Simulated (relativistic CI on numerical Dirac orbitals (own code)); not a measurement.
Radial Dirac CI calculation of Tm36+.

Command:

```sh
python run_levels.py task.json out
```

Input:

```
atom Tm  Z=69  charge=36  electrons=33
nucleus A=169  rms_radius_fm=5.2256
hamiltonian dirac-coulomb  breit=on  qed=on  c_scale=1
orbitals kli  potential=per-configuration
slater_scale 1
correlation none
mixing on
grid step=0.0125 r_max=4
scf mixing=0.4 start=green max_iterations=150 tolerance=2e-08 node_fill=0.01
configurations
  [Ar] 3d10 4s2 4p3
  [Ar] 3d10 4s 4p4
  [Ar] 3d10 4s2 4p2 4d
  [Ar] 3d10 4p5
  [Ar] 3d10 4s2 4p 4d2
end
```

Output:

```
SCF 1: [Ar] 3d10 4s2 4p3
 iter      energy (Ha)   residual   last orbital (Ha)
    1    -12654.732507   6.68e+00    -86.82707
    2    -12767.338169   3.71e+00    -73.16966
    3    -12815.801026   2.16e-01    -58.89275
    4    -12815.974677   1.52e-01    -59.02771
    5    -12816.073245   1.26e-03    -58.51937
    6    -12816.073301   3.10e-04    -58.52181
    7    -12816.073265   1.79e-05    -58.52116
    8    -12816.073263   5.09e-07    -58.52121
    9    -12816.073263   3.91e-07    -58.52121
   10    -12816.073263   5.88e-10    -58.52120
SCF 2: [Ar] 3d10 4s 4p4
 iter      energy (Ha)   residual   last orbital (Ha)
    1    -12648.853686   6.69e+00    -86.82707
    2    -12762.147819   3.72e+00    -73.09851
    3    -12810.797978   2.16e-01    -58.76740
    4    -12810.975414   1.50e-01    -58.90925
    5    -12811.070964   1.26e-03    -58.39799
    6    -12811.071014   3.00e-04    -58.40065
    7    -12811.070983   1.47e-05    -58.39994
    8    -12811.070981   5.40e-07    -58.39997
    9    -12811.070981   3.91e-07    -58.39997
   10    -12811.070981   2.62e-10    -58.39997
SCF 3: [Ar] 3d10 4s2 4p2 4d
 iter      energy (Ha)   residual   last orbital (Ha)
    1    -12646.941486   6.69e+00    -82.83092
    2    -12760.668583   3.72e+00    -68.09103
    3    -12809.449546   2.19e-01    -53.12765
    4    -12809.636923   1.52e-01    -53.32577
    5    -12809.734900   1.54e-03    -52.79398
    6    -12809.734901   3.01e-04    -52.79763
    7    -12809.734879   1.84e-05    -52.79712
    8    -12809.734876   6.03e-07    -52.79717
    9    -12809.734876   4.55e-07    -52.79717
   10    -12809.734876   3.11e-10    -52.79717
SCF 4: [Ar] 3d10 4p5
 iter      energy (Ha)   residual   last orbital (Ha)
    1    -12642.527664   6.70e+00    -86.82707
    2    -12756.564935   3.73e+00    -73.03079
    3    -12805.426217   2.17e-01    -58.65130
    4    -12805.604012   1.51e-01    -58.79638
    5    -12805.700268   1.56e-03    -58.27640
    6    -12805.700281   3.56e-04    -58.28056
    7    -12805.700244   1.28e-05    -58.28001
    8    -12805.700242   4.13e-07    -58.28004
    9    -12805.700242   3.43e-07    -58.28004
   10    -12805.700242   1.24e-09    -58.28004
SCF 5: [Ar] 3d10 4s2 4p 4d2
 iter      energy (Ha)   residual   last orbital (Ha)
    1    -12639.017769   6.70e+00    -82.83092
    2    -12753.883944   3.72e+00    -68.03700
    3    -12803.002110   2.20e-01    -53.05575
    4    -12803.192994   1.53e-01    -53.26645
    5    -12803.290396   1.30e-03    -52.72802
    6    -12803.290443   4.11e-04    -52.73072
    7    -12803.290408   1.36e-05    -52.73046
    8    -12803.290406   5.44e-07    -52.73049
    9    -12803.290406   3.93e-07    -52.73049
   10    -12803.290406   1.19e-09    -52.73049
orbital energies (Ha): 3s -137.3884  3p1/2 -130.0112  3p3/2 -122.1310  3d3/2 -109.8029  3d5/2 -108.0599  4s -64.0939  4p1/2 -60.9834  4p3/2 -58.5212
configuration averages (Ha): Dirac-Coulomb, Breit, QED
  4s2 4p3                     -12816.073263   13.133271    9.089395
  4s 4p4                      -12811.070981   13.142307    9.056048
  4s2 4p2 4d                  -12809.734876   13.101159    9.085401
  4p5                         -12805.700242   13.151692    9.022729
  4s2 4p 4d2                  -12803.290406   13.069408    9.081405
levels: no., configuration, term, J, E (cm-1), weight
   1 4s2 4p3                2P*  3/2              0.0  0.46
   2 4s2 4p3                4S*  3/2         485411.3  0.54
   3 4s2 4p3                2D*  5/2         529271.4  1.00
   4 4s2 4p3                2P*  1/2         567927.6  0.99
   5 4s2 4p3                2P*  3/2        1060471.0  0.53
   6 4s2 4p2 4d             2D   3/2        1102798.5  0.34
   7 4s 4p4                 4P   5/2        1145388.7  0.63
   8 4s 4p4                 2S   1/2        1286964.5  0.54
   9 4s2 4p2 4d             4D   5/2        1295676.8  0.23
  10 4s 4p4                 2D   3/2        1312432.7  0.32
  11 4s2 4p2 4d             4F   3/2        1582363.2  0.31
  12 4s2 4p2 4d             2F   5/2        1585574.2  0.45
  13 4s2 4p2 4d             4D   1/2        1587101.7  0.76
  14 4s2 4p2 4d             2G   7/2        1627511.8  0.43
lowest total energy -12796.303110 Ha
end: converged
```

Against the reference input this run has: node fill of the KLI weights 0.01. The reference run ends at -12796.310423 Ha with Breit and QED terms.
